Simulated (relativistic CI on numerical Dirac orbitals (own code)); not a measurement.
# Electric-dipole lines of Rg¹⁰²⁺

Calculated at this level of theory: Dirac-Coulomb-Breit CI, separate exchange-only KLI orbitals for each configuration, QED by a radiative potential, unscaled Slater integrals (own radial code, finite nucleus).

Configuration list (outside the closed core 1s2): 2s²2p⁵, 2s2p⁶, 2s²2p⁴3s, 2s²2p⁴3p, 2s²2p⁴3d, 2p⁶3s, 2s2p⁵3s, 2p⁶3p, 2p⁶3d, 2s²2p⁴4s, 2s2p⁵3p, 2s²2p⁴4p, 2s²2p³3s², 2s²2p⁴4d, 2s²2p⁴4f, 2s2p⁵3d. Levels of other configurations are missing.

| λ vac (nm) | Lower | Upper | A (s⁻¹) | log gf | S velocity/length |
| --- | --- | --- | --- | --- | --- |
| 0.03839 | 2s²2p⁵ ²P°3/2 [1] | 2s²2p⁴3d ²D3/2 [89] | 1.13e+16 | 0.00 | 0.99 |
| 0.03840 | 2s²2p⁵ ²P°3/2 [1] | 2s²2p⁴3d ²F5/2 [88] | 7.61e+15 | 0.00 | 0.99 |
| 0.03841 | 2s²2p⁵ ²P°3/2 [1] | 2s²2p⁴3d ²P1/2 [87] | 1.12e+16 | -0.31 | 0.99 |
| 0.04168 | 2s²2p⁵ ²P°3/2 [1] | 2s2p⁵3p ²D5/2 [72] | 3.58e+15 | -0.25 | 0.99 |
| 0.04211 | 2s²2p⁵ ²P°3/2 [1] | 2s²2p⁴4d ²D5/2 [53] | 3.54e+15 | -0.25 | 0.99 |
| 0.05532 | 2s²2p⁵ ²P°1/2 [2] | 2s²2p⁴3d ²P1/2 [101] | 1.54e+16 | 0.15 | 0.99 |
| 0.05532 | 2s²2p⁵ ²P°3/2 [1] | 2s²2p⁴3d ²D5/2 [25] | 4.74e+15 | 0.12 | 1.00 |
| 0.05532 | 2s²2p⁵ ²P°1/2 [2] | 2s²2p⁴3d ²D3/2 [100] | 1.54e+16 | 0.45 | 0.99 |
| 0.05534 | 2s2p⁶ ²S1/2 [3] | 2s2p⁵3d ²P°3/2 [119] | 1.09e+16 | 0.30 | 0.99 |
| 0.05551 | 2s²2p⁵ ²P°3/2 [1] | 2s²2p⁴3d ²P3/2 [24] | 1.08e+16 | 0.30 | 0.99 |
| 0.05551 | 2s²2p⁵ ²P°3/2 [1] | 2s²2p⁴3d ²D5/2 [23] | 9.92e+15 | 0.44 | 1.00 |
| 0.05564 | 2s2p⁶ ²S1/2 [3] | 2s2p⁵3d ²P°1/2 [116] | 1.55e+16 | 0.16 | 0.99 |
| 0.05573 | 2s2p⁶ ²S1/2 [3] | 2s2p⁵3d ²D°3/2 [115] | 4.88e+15 | -0.04 | 0.99 |
| 0.06805 | 2s²2p⁵ ²P°3/2 [1] | 2s²2p⁴3s ²P3/2 [5] | 2.04e+15 | -0.25 | 0.99 |
| 0.10781 | 2s²2p⁴3s ⁴P5/2 [4] | 2s2p⁵3s ²P°3/2 [71] | 1.04e+15 | -0.14 | 0.99 |
| 0.10807 | 2s²2p⁴3p ⁴D°7/2 [10] | 2s2p⁵3p ²D5/2 [102] | 1.17e+15 | 0.09 | 0.98 |
| 0.10817 | 2s²2p⁴3p ²D°5/2 [7] | 2s2p⁵3p ²D3/2 [75] | 1.29e+15 | -0.04 | 0.99 |
| 0.10899 | 2s²2p⁵ ²P°3/2 [1] | 2s2p⁶ ²S1/2 [3] | 1.70e+15 | -0.22 | 1.00 |
| 0.10979 | 2s²2p⁴3s ⁴P5/2 [4] | 2s2p⁵3s ⁴P°5/2 [60] | 7.71e+14 | -0.08 | 1.02 |
| 0.15587 | 2s²2p⁴3p ⁴D°7/2 [10] | 2s²2p⁴4d ⁴F9/2 [50] | 7.69e+14 | 0.45 | 0.99 |
| 0.15589 | 2s²2p⁴3p ²D°5/2 [11] | 2s²2p⁴4d ²F7/2 [51] | 5.95e+14 | 0.24 | 0.99 |
| 0.15620 | 2s²2p⁴3p ²P°3/2 [14] | 2s²2p⁴4d ²D5/2 [61] | 6.85e+14 | 0.18 | 0.99 |
| 0.15947 | 2s²2p⁴3d ²G7/2 [84] | 2s²2p⁴4f ²H°9/2 [156] | 1.58e+15 | 0.78 | 1.00 |
| 0.15982 | 2s²2p⁴3d ²F7/2 [15] | 2s²2p⁴4f ²G°9/2 [55] | 1.57e+15 | 0.78 | 1.00 |
| 0.15986 | 2s²2p⁴3d ⁴D5/2 [16] | 2s²2p⁴4f ²F°5/2 [57] | 6.53e+14 | 0.18 | 0.99 |
| 0.15987 | 2s²2p⁴3d ²D3/2 [19] | 2s²2p⁴4f ²F°5/2 [68] | 1.23e+15 | 0.45 | 1.00 |
| 0.15990 | 2s²2p⁴3d ⁴D5/2 [16] | 2s²2p⁴4f ²G°7/2 [56] | 1.20e+15 | 0.57 | 1.00 |
| 0.15991 | 2s²2p⁴3d ⁴D3/2 [17] | 2s²2p⁴4f ²F°5/2 [57] | 8.74e+14 | 0.30 | 1.00 |
| 0.16956 | 2s²2p⁴3d ²G9/2 [94] | 2s²2p⁴4f ²H°11/2 [166] | 1.57e+15 | 0.91 | 1.00 |
| 0.16962 | 2s²2p⁴3d ⁴D7/2 [93] | 2s²2p⁴4f ⁴F°9/2 [162] | 1.45e+15 | 0.80 | 1.00 |
| 0.16979 | 2s²2p⁴3d ⁴F9/2 [20] | 2s²2p⁴4f ⁴G°11/2 [63] | 1.57e+15 | 0.91 | 1.00 |
| 0.16980 | 2s²2p⁴3d ²F7/2 [21] | 2s²2p⁴4f ²G°9/2 [64] | 1.36e+15 | 0.77 | 1.00 |
| 0.17025 | 2s²2p⁴3d ²D5/2 [25] | 2s²2p⁴4f ²F°7/2 [70] | 1.54e+15 | 0.73 | 1.00 |
| 0.17030 | 2s²2p⁴3d ²P1/2 [22] | 2s²2p⁴4f ²D°3/2 [67] | 1.03e+15 | 0.25 | 1.00 |
| 0.17118 | 2s²2p⁴3d ²D5/2 [23] | 2s²2p⁴4f ²F°7/2 [65] | 1.18e+15 | 0.62 | 1.00 |
| 0.17120 | 2s²2p⁴3d ²P3/2 [24] | 2s²2p⁴4f ²F°5/2 [66] | 8.28e+14 | 0.34 | 1.00 |
| 0.19720 | 2s²2p⁴3p ⁴D°7/2 [10] | 2s²2p⁴4s ⁴P5/2 [26] | 3.42e+14 | 0.08 | 1.01 |
| 0.37146 | 2s²2p⁴3s ²P3/2 [5] | 2s²2p⁴3p ²P°3/2 [13] | 9.98e+13 | -0.08 | 0.99 |
| 0.37763 | 2s²2p⁴3s ²S1/2 [6] | 2s²2p⁴3p ²P°3/2 [14] | 1.18e+14 | 0.00 | 1.01 |
| 0.37955 | 2s²2p⁴3s ⁴P5/2 [4] | 2s²2p⁴3p ²D°5/2 [11] | 7.00e+13 | -0.04 | 1.00 |
| 0.37975 | 2s²2p⁴3s ⁴P5/2 [4] | 2s²2p⁴3p ⁴D°7/2 [10] | 1.32e+14 | 0.36 | 1.02 |
| 0.38155 | 2s²2p⁴3p ²D°5/2 [7] | 2s²2p⁴3d ²F7/2 [15] | 9.63e+13 | 0.23 | 1.05 |
| 0.38203 | 2s²2p⁴3s ²P3/2 [5] | 2s²2p⁴3p ²D°5/2 [11] | 6.06e+13 | -0.10 | 1.02 |
| 0.93100 | 2s²2p⁴4s ⁴P5/2 [26] | 2s²2p⁴4p ⁴D°7/2 [40] | 3.10e+13 | 0.51 | 1.03 |
| 0.93900 | 2s²2p⁴4p ²D°5/2 [28] | 2s²2p⁴4d ²F7/2 [44] | 2.74e+13 | 0.46 | 1.03 |

Terms are leading LS components. Brackets give the number of a level in order of energy, since labels repeat. The list gives strong lines, with weight on those to low levels, among the lowest 176 of 205 levels, so that lines to higher ones, which can be the strongest, are missing. Levels whose partners in the same complex of configurations lie outside the list can be far off, and so can their lines. Rates are taken at the computed energies, electric ones in the length gauge. A velocity-to-length ratio far from 1 marks an uncertain rate.

At this charge energies of transitions that change n are usually good to better than 1 %, and those within a shell (Δn = 0) to a few per cent.

LS names give the leading component of a level, which can be under half, so a name can repeat, a term be missing and a line seem to break the LS rules.

Timing: the run behind this took 0.53 s of wall time on one thread (processor not recorded).
